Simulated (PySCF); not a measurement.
H₂MgSe, SMILES [MgH][SeH]. Heavy atoms are numbered as in [MgH:1][SeH:3]. Hydrogens are named by the atom that carries them.

Geometry: PBE-D3(BJ)/def2-TZVP.

These are PySCF with PBE0/def2-TZVPD values and carry that method's errors.

Mulliken values depend strongly on the basis, most of all with diffuse functions as here. ESP charges are fitted to the potential on shells at 1.4 to 2.0 van der Waals radii. Atomic charges (e), one atom of each kind:

```csv
atom,IAO,meta-Löwdin,Mulliken,ESP fit
Mg1 (MgH),1.28,(withheld),0.47,0.73
H on Mg1,-0.54,(withheld),-0.14,-0.37
Se3 (SeH),-0.79,(withheld),-0.49,-0.45
H on Se3,0.05,(withheld),0.17,0.09
```

Problem. Some entries are withheld; supply them. (The exact figures need the calculation; the answer reports its results.)

Solution. 
- Mg1 (MgH), meta-Löwdin: 1.17
- H on Mg1, meta-Löwdin: -0.47
- Se3 (SeH), meta-Löwdin: -0.76
- H on Se3, meta-Löwdin: 0.06
